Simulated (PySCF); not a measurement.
Species: SbCl3.
SMILES: `[Cl][Sb]([Cl])[Cl]`

The closed-shell ground state was solved at several levels (PySCF, density fitting, gas phase). Isolated species at its PBE0-D3(BJ)/def2-SVP geometry, gas phase. Atoms past krypton carry effective core potentials; spin–orbit coupling is left out.

```
                          level  basis functions  total energy (Eh)  HOMO (eV)  LUMO (eV)  gap (eV)  dipole (D)
                 PBE0/def2-SVPD              113         -1620.1109      -8.76      -2.27      6.49        2.79
PBE0/pcSseg-1 (def2-TZVP on Sb)              122         -1620.4821      -8.73      -2.16      6.57        2.98
```

Question: What might B3LYP/pcSseg-1 (def2-TZVP on Sb) (122 basis functions) give for the same quantities?

Answer: Total energy -1621.0597 Eh, HOMO -8.48 eV, LUMO -2.33 eV, gap 6.15 eV, dipole 3.01 D.

Question: Over all these levels, which gives the widest orbital gap and which the narrowest?

Answer: PBE0/pcSseg-1 (def2-TZVP on Sb) (global hybrid, 25 % exact exchange) has the widest, 6.57 eV, and B3LYP/pcSseg-1 (def2-TZVP on Sb) (global hybrid, 20 % exact exchange) the narrowest, 6.15 eV. The two share the basis. From the narrowest to the widest the HOMO moves by -0.25 eV and the LUMO by +0.17 eV.

Question: How far do the dipole and the HOMO energy spread over the levels?

Answer: The dipole runs from 2.79 to 3.01 D (mean 2.93 D) and the HOMO from -8.76 to -8.48 eV.

Wall times with 4 atoms in the input: PBE0/pcSseg-1 Sb:def2-TZVP NMR shielding, 6.8 s; TDDFT PBE0/def2-SVPD, 49 s. They ran on one thread (processor not recorded). Each time covers all that its run computed.
